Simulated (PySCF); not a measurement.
Radiative rates from a computed spectrum

Dimethyl oxalate, C4H6O4.
InChI=1S/C4H6O4/c1-7-3(5)4(6)8-2/h1-2H3

Computed, not measured: TDDFT CAM-B3LYP/def2-SVPD, vertical, gas phase, core orbitals frozen in the response in PySCF 2.14.0, density-fitted response routines. One conformer (not necessarily the lowest) at the PBE0-D3(BJ)/def2-SVP geometry, without solvent, vibrations or thermal averaging. Torsions of this conformer, `[CH3:1][O:2][C:3](=[O:4])[C:5](=[O:6])[O:7][CH3:8]`: C1–O2–C3–O4 0°, O2–C3–C5–O6 1°, C3–C5–O7–C8 180°.

Relations used (vacuum, state to state): A = 0.6670 f ν̃² s⁻¹ (ν̃ in cm⁻¹); τ = 1/A; f = (2/3) ΔE |μ|² in atomic units; ∫σ dE = 109.76 f Mb·eV.

Only emission to the ground state at the vertical energy is counted.

Energies and rates of the computed singlets with f of 0.002 or more:

```tsv
state	λ (nm)	A (s⁻¹)
S4	174.4	3.67×10⁸
S8	145.7	2.27×10⁸
S9	142.7	1.32×10⁸
```

Which f and |μ| stand behind these rates?

f = A / (0.6670 ν̃²), and |μ| follows from f:

| state | f | \|μ\| (D) | τ | main configurations (H = HOMO, L = LUMO) |
| --- | --- | --- | --- | --- |
| S4 | 0.167 | 2.49 | 2.7 ns | H-2→L (96%) |
| S8 | 0.072 | 1.50 | 4.4 ns | H→L+2 (74%), H-3→L+1 (10%), H→L+4 (9%) |
| S9 | 0.040 | 1.11 | 7.6 ns | H-1→L+1 (76%), H-2→L+2 (14%) |

Which computed singlets stay under f = 0.002?

S1 (4.43 eV, f 0.0002), S2 (5.92 eV, f 0.0000), S3 (6.83 eV, f 0.0000), S5 (7.49 eV, f 0.0004), S6 (7.83 eV, f 0.0000), S7 (7.91 eV, f 0.0000) and S10 (8.72 eV, f 0.0016).

What is the integrated cross-section of all computed states together?

Σf = 0.282 over S1 to S10, so 109.76 × Σf ≈ 31 Mb·eV.

How much energy does a mole of photons resonant with S4 carry?

7.111 eV × 96.485 = 686 kJ/mol (164 kcal/mol).

The vertical ionisation energy (ΔSCF) is 10.48 eV, 1.76 eV above S10.

Cost: the TDDFT CAM-B3LYP/def2-SVPD run behind this (14 atoms in its input) took 2.9 min of wall time on one thread of Intel Xeon Platinum 8488C, with a peak memory of 1 GiB. The host was shared with other jobs.
